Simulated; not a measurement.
Results of a calculation; reference values are marked as such.
Tc, configuration [Kr] 4d7 (not the ground configuration). Code: a radial shooting solver on a logarithmic mesh with Libxc functionals. Model: scalar-relativistic Kohn-Sham, SCAN, spin-polarised, spherical densities, finite nucleus; open shells are filled with parallel spins first (spin-orbit coupling, left out, can overturn this in heavy ions); meta-GGA in the generalised Kohn-Sham scheme; Fermi nuclear charge, rms radius 4.4112 fm.

X-ray form factor f0, the Fourier transform of the density (f0(0) = 43):

sin(theta)/lambda (1/angstrom)  f0 (electrons)
0.05                                    42.104
0.1                                     39.876
0.15                                    37.084
0.2                                     34.223
0.25                                    31.531
0.3                                     29.110
0.4                                     25.158
0.5                                     22.230
0.6                                     19.995
0.8                                     16.488
1                                       13.475
1.25                                    10.352
1.5                                      8.157
2                                        5.942

The calculation behind this took 0.28 s of wall time on one thread (processor not recorded).
